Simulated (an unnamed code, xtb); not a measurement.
## Relative energy of two structures of C3H7FMg

Structure I is `C[CH](C)[Mg][F]`, a singlet and structure II is a singlet given by its coordinates. Both are isolated molecules in the gas phase, relaxed with PBE0-D4/def2-SVP.

I (Å):

```yaml
atoms:
  - { symbol: C, position_ang: [-1.0390, -0.6919, 0.4561] }
  - { symbol: C, position_ang: [0.1608, 0.2463, 0.3231] }
  - { symbol: C, position_ang: [1.3341, -0.4509, -0.3659] }
  - { symbol: F, position_ang: [-0.7698, 3.6050, -1.3792] }
  - { symbol: Mg, position_ang: [-0.3472, 2.0708, -0.6085] }
  - { symbol: H, position_ang: [-1.8720, -0.2434, 1.0227] }
  - { symbol: H, position_ang: [-0.7660, -1.6294, 0.9797] }
  - { symbol: H, position_ang: [-1.4426, -0.9953, -0.5259] }
  - { symbol: H, position_ang: [0.4861, 0.5256, 1.3441] }
  - { symbol: H, position_ang: [2.2418, 0.1744, -0.4022] }
  - { symbol: H, position_ang: [1.0974, -0.7374, -1.4056] }
  - { symbol: H, position_ang: [1.6135, -1.3878, 0.1555] }
```

II (Å):

```xyz
12

C    -0.2718    0.3824    0.6537
C     1.0106    0.7114    0.6304
C     2.0185    0.2687   -0.3732
F    -0.7902   -0.4468   -0.3150
Mg   -2.8463   -1.1207   -0.4904
H    -1.0453    0.6793    1.3636
H    -3.3878   -0.2692    0.9085
H    -2.8276   -2.1106   -1.8873
H     1.3295    1.3741    1.4411
H     2.4667    1.1372   -0.8817
H     1.5775   -0.3887   -1.1337
H     2.8432   -0.2722    0.1180
```

Close contacts (Å): C1–C2 1.32, C1–F4 1.38, C2–C3 1.49, F4–Mg5 2.17, C1–H6 1.09, C2–H9 1.09, C3–H10 1.10, C3–H11 1.10, C3–H12 1.10, Mg5–H7 1.72, Mg5–H8 1.71.

Question: Estimate E(II) − E(I) at the level CCSD(T)/def2-SVP + ΔMP2/def2-TZVPP.

Answer: Calculated at CCSD(T)/def2-SVP + ΔMP2/def2-TZVPP: E(II) − E(I) = +3.215 eV, so structure I lies lower.

How the difference moves with the method:

```csv
level,geometry,E(II) − E(I) (eV),departure from the last row (eV),"job, with rough time for the two"
PBE0-D4/def2-SVP,PBE0-D4/def2-SVP,+3.146,−0.069,"optimisation, 2 min"
HF/def2-SVP,PBE0-D4/def2-SVP,+2.864,−0.351,part of the CCSD(T) run
MP2/def2-SVP,PBE0-D4/def2-SVP,+3.374,+0.158,part of the CCSD(T) run
CCSD(T)/def2-SVP,PBE0-D4/def2-SVP,+3.096,−0.119,single point
CCSD(T)/def2-SVP + ΔMP2/def2-TZVPP,PBE0-D4/def2-SVP,+3.215,,"single point, 45 s"
```

None of the levels shown reverses the order. The largest departure from CCSD(T)/def2-SVP + ΔMP2/def2-TZVPP is that of HF/def2-SVP, 0.351 eV. Levels run at GFN2-xTB geometries aren't shown. The last row adds to CCSD(T) the change of the MP2 difference between the two basis sets, here +0.119 eV.

With harmonic frequencies from PBE0-D4/def2-SVP (ideal gas, rigid rotor, one conformer each, 298.15 K, 1 atm): on the last row, ΔE + ΔZPE = +2.938 eV. A mode under 50 cm⁻¹ makes harmonic enthalpies and free energies unreliable, so none is given.

The correlated steps freeze 5 core orbitals; the last core shell of Mg is correlated, in a basis made for valence electrons. Programs: unnamed code; the last row on 2 threads of Arm Neoverse V1 on a shared host.
